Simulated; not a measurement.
```yaml
crystal:
  periodic: [false, false, false]
  atoms:
    - {symbol: Mn, position_ang: [0.175183, 0.165376, 0.025793]}
    - {symbol: O, position_ang: [0.038167, -0.112965, 2.248628]}
    - {symbol: C, position_ang: [0.805930, -1.136448, 2.876160]}
    - {symbol: H, position_ang: [-0.900755, -0.222602, 2.458560]}
    - {symbol: H, position_ang: [0.810927, -1.009569, 3.971948]}
    - {symbol: H, position_ang: [1.828670, -1.034650, 2.491659]}
    - {symbol: H, position_ang: [0.433008, -2.142082, 2.617503]}
    - {symbol: O, position_ang: [-0.107599, 0.037367, -2.199714]}
    - {symbol: C, position_ang: [-1.106467, 0.827650, -2.838008]}
    - {symbol: H, position_ang: [-0.216815, -0.894868, -2.436379]}
    - {symbol: H, position_ang: [-0.939030, 0.869833, -3.927587]}
    - {symbol: H, position_ang: [-1.018118, 1.836657, -2.415249]}
    - {symbol: H, position_ang: [-2.120941, 0.446733, -2.631902]}
    - {symbol: O, position_ang: [2.253305, 0.206560, 0.322414]}
    - {symbol: C, position_ang: [2.999219, 1.223734, 0.272003]}
    - {symbol: C, position_ang: [2.619349, 2.551981, 0.006575]}
    - {symbol: C, position_ang: [1.298070, 2.962140, -0.248427]}
    - {symbol: O, position_ang: [0.262305, 2.241290, -0.279822]}
    - {symbol: H, position_ang: [4.084560, 1.052933, 0.457118]}
    - {symbol: H, position_ang: [3.401759, 3.315222, -0.001657]}
    - {symbol: H, position_ang: [1.152389, 4.049573, -0.443030]}
    - {symbol: O, position_ang: [-1.960302, 0.089658, 0.298859]}
    - {symbol: C, position_ang: [-2.712246, -0.916207, 0.185328]}
    - {symbol: C, position_ang: [-2.331150, -2.248036, -0.071624]}
    - {symbol: C, position_ang: [-1.001132, -2.677160, -0.252621]}
    - {symbol: O, position_ang: [0.042549, -1.969884, -0.241556]}
    - {symbol: H, position_ang: [-3.806419, -0.739859, 0.309546]}
    - {symbol: H, position_ang: [-3.120633, -3.002652, -0.124588]}
    - {symbol: H, position_ang: [-0.863773, -3.769704, -0.429942]}
basis:
  gaussian: {orbitals: def2-TZVP, final_grid: {core_spheres: 1, valence_spheres: 1, degree: 1}}
total_charge: 1
magnetization: {spin_polarized: true, initial_magnetization: 0}
hamiltonian: {xc: {name: r2SCAN}}
scf: {omitted_lower_state_checks: [starts]}
output: {forces: true}
```

```sh
$ dft run in.yaml --threads 2 --pin off --events-out ev --progress --plain --max-ram 31744MiB --backend cuda --devices 0, --max-vram 18GiB
```

Output, abridged:

```
Functional definition: r2SCAN
3404 factors; their error is unknown
mean field evaluation 1: about -52084.1897 eV, gradient 9.2e1 eV
mean field evaluation 2: about -51822.4983 eV, gradient 3.0e2 eV
mean field evaluation 4: about -51828.7606 eV, gradient 2.9e2 eV
mean field evaluation 8: about -52117.2275 eV, gradient 5.1e-2 eV
mean field evaluation 16: about -52835.2015 eV, gradient 6.0e1 eV
mean field evaluation 32: about -53182.5612 eV, gradient 2.2e1 eV
mean field evaluation 64: about -53302.5655 eV, gradient 4.2e-5 eV
a density is far from that of the atoms, so the factors are made again for it
6202 factors; integrals over basis functions are off by at most 5.7e-5 eV
mean field evaluation 96: about -53205.0637 eV, gradient 3.9e1 eV
mean field evaluation 128: about -53370.9793 eV, gradient 5.6e-4 eV
mean field -53370.97931865 eV, -1961.3473138112 hartree, gradient 2.2e-5 eV, S^2 22.305276; 0 other end points of the search recorded, 0 dependent functions left out
reference -53370.97940558 eV, -1961.3473170058 hartree; 67, 67 occupied and 496, 496 virtual orbitals, 6202 factors
Total energy: -53370.97940558 eV, -1961.3473170058 hartree
Atom 0 at     0.175183     0.165376     0.025793 Å, force    13.940249     3.202620     6.920840 eV/Å
Atom 1 at     0.038167    -0.112965     2.248628 Å, force   -75.336162    91.072891  -136.156499 eV/Å
Atom 2 at     0.805930    -1.136448     2.876160 Å, force    76.715243   -16.063380    57.093738 eV/Å
Atom 3 at    -0.900755    -0.222602     2.458560 Å, force     2.711266     0.498922    -1.510332 eV/Å
Atom 4 at     0.810927    -1.009569     3.971948 Å, force     0.307232   -10.901846    31.335276 eV/Å
Atom 5 at     1.828670    -1.034650     2.491659 Å, force   -44.606169    -7.602754   -12.390597 eV/Å
Atom 6 at     0.433008    -2.142082     2.617503 Å, force     3.737206   -15.883057    -0.171636 eV/Å
Atom 7 at    -0.107599     0.037367    -2.199714 Å, force    78.517723   -67.426645   132.951596 eV/Å
Atom 8 at    -1.106467     0.827650    -2.838008 Å, force    -5.548745    84.018799   -49.751219 eV/Å
Atom 9 at    -0.216815    -0.894868    -2.436379 Å, force    -1.246633     2.830277     2.523326 eV/Å
Atom 10 at    -0.939030     0.869833    -3.927587 Å, force   -11.670099    -1.741218   -29.551744 eV/Å
Atom 11 at    -1.018118     1.836657    -2.415249 Å, force    -7.386720   -56.919057     9.694543 eV/Å
Atom 12 at    -2.120941     0.446733    -2.631902 Å, force   -21.728133    -2.116454     1.316884 eV/Å
Atom 13 at     2.253305     0.206560     0.322414 Å, force   -29.859748   218.751674   -91.634495 eV/Å
Atom 14 at     2.999219     1.223734     0.272003 Å, force    -5.944677  -200.038572    51.324460 eV/Å
Atom 15 at     2.619349     2.551981     0.006575 Å, force   -40.655464   -41.284890    -1.673682 eV/Å
Atom 16 at     1.298070     2.962140    -0.248427 Å, force  -221.585630   -13.529571   -13.024958 eV/Å
Atom 17 at     0.262305     2.241290    -0.279822 Å, force   234.903877   -22.745197    48.907237 eV/Å
Atom 18 at     4.084560     1.052933     0.457118 Å, force    -8.104208    -2.922539    -1.038352 eV/Å
Atom 19 at     3.401759     3.315222    -0.001657 Å, force    17.797842    16.687482    -0.476179 eV/Å
Atom 20 at     1.152389     4.049573    -0.443030 Å, force    -3.558094    -8.073757     0.556346 eV/Å
Atom 21 at    -1.960302     0.089658     0.298859 Å, force    55.431398  -245.916464    -2.977427 eV/Å
Atom 22 at    -2.712246    -0.916207     0.185328 Å, force    36.360471   148.751769    73.840580 eV/Å
Atom 23 at    -2.331150    -2.248036    -0.071624 Å, force    50.678811    84.796253    -5.458856 eV/Å
Atom 24 at    -1.001132    -2.677160    -0.252621 Å, force   183.305103    21.277939    -2.683239 eV/Å
Atom 25 at     0.042549    -1.969884    -0.241556 Å, force  -260.923826    65.877755   -39.883487 eV/Å
Atom 26 at    -3.806419    -0.739859     0.309546 Å, force     5.694252    -0.281823   -21.648832 eV/Å
Atom 27 at    -3.120633    -3.002652    -0.124588 Å, force   -17.588723   -18.513500    -0.252024 eV/Å
Atom 28 at    -0.863773    -3.769704    -0.429942 Å, force    -4.357642    -5.805659    -6.181268 eV/Å
Dipole moment:     4.653568     1.598103     2.156104 e Å
Checks for a lower state left out: starts
```

(1) What is wrong with this run?

Results:

(1) The integration grid is far too coarse. Self-consistency was reached. The result belongs to that input, not to the species as meant. The unrestricted singlet has broken spin symmetry (⟨S²⟩ up to 22.31).

Time and hardware: the calculation behind this (29 atoms in its input) took 42 s of wall time on one NVIDIA H100 GPU, with 2 threads of AMD EPYC 7R13. The host and GPU were shared with other jobs. The program was a development build.
